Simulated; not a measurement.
Cost and result for the atomization energy of `C[SiH2]C1=C(F)C1` (13 atoms, 13 bonds).

```xyz
13

C     1.907    0.438    1.102
Si    1.064   -0.192   -0.438
C    -0.761   -0.103   -0.267
C    -1.888    0.143    0.302
F    -2.500    0.591    1.369
C    -2.120   -0.400   -1.016
H     1.634    1.478    1.294
H     1.618   -0.156    1.972
H     2.993    0.384    0.997
H     1.434   -1.608   -0.708
H     1.455    0.612   -1.628
H    -2.410    0.252   -1.840
H    -2.426   -1.440   -1.139
```

Charge 0, multiplicity 1. Geometry: relaxed with PBE0-D4/def2-TZVP. It is one conformer, not always the lowest. Program: an electronic-structure code. All runs use 4 threads of a server CPU on a shared host. Times are those of one run each, without the atoms' runs, and a repeat can differ threefold. Electronic energies, without spin–orbit coupling; frozen cores. CCSD(T)/CBS adds CCSD(T) − MP2 in def2-TZVPP to the MP2 limit, and its time is that of the two runs behind it. T1 = 0.011. B3LYP takes the VWN-RPA correlation (the form of Gaussian; ORCA's B3LYP/G).

CCSD(T)/CBS is a level of theory with its own doubt, some kJ/mol a heavy atom from the limit and from the frozen cores, so smaller differences don't rank the functionals.

| level | functions | wall time | atomization (kJ/mol) | difference from CCSD(T)/CBS | per bond |
| --- | --- | --- | --- | --- | --- |
| revPBE-D4/def2-TZVPP | 295 | 1.4 s | 5067.1 | 19.5 | 1.5 |
| PBE0-D4/def2-TZVPP | 295 | 2 s | 5101.1 | 53.5 | 4.1 |
| CAM-B3LYP-D4/def2-TZVPP | 295 | 2.7 s | 5077.9 | 30.3 | 2.3 |
| r2SCAN-D4/def2-TZVPP (with forces) | 295 | 2.9 s | 5085.0 | 37.4 | 2.9 |
| r2SCANh-D4/def2-TZVPP | 295 | 3.2 s | 5053.4 | 5.8 | 0.4 |
| CCSD(T)/def2-SVP | 123 | 3.2 s | 4818.1 | -229.5 | -17.6 |
| B3LYP-D4/def2-TZVPP (with forces) | 295 | 3.3 s | 5056.3 | 8.7 | 0.7 |
| PBE-QIDH/def2-TZVPP | 295 | 4 s | 5052.2 | 4.6 | 0.4 |
| ωB97X-V/def2-TZVPP | 295 | 4.9 s | 5075.0 | 27.4 | 2.1 |
| ωB97M-V/def2-TZVPP (with forces) | 295 | 7 s | 5074.2 | 26.6 | 2.0 |
| MP2/def2-QZVPP | 565 | 18 s | 5096.9 | 49.3 | 3.8 |
| CCSD(T)/def2-TZVPP | 295 | 2.6 min | 4924.3 | -123.3 | -9.5 |
| CCSD(T)/CBS(def2) | – | 2.9 min | 5047.6 | 0.0 | 0.0 |

In def2-TZVPP, CCSD(T) changes the Hartree–Fock value by +1223.9 kJ/mol (the triples alone add +81.3 kJ/mol) and MP2 changes it by +1323.6 kJ/mol; breaking electron pairs costs correlation energy, which Hartree–Fock lacks. At CCSD(T), def2-SVP lies −229.4 kJ/mol from the extrapolated value and def2-TZVPP −123.2 kJ/mol: correlation converges slowly with the basis, and small sets miss more of it in the bonded molecule than in its fragments. The D4 term adds +41.1 kJ/mol with B3LYP and +21.8 kJ/mol with PBE0; it sums over pairs of atoms, weighted by their polarisabilities, and B3LYP, whose exchange is more repulsive, gets the larger term.

Hardware for the timed runs behind this: 2 to 4 threads of Arm Neoverse V2 (where recorded). Some machines were shared with other jobs. The program was a development build.
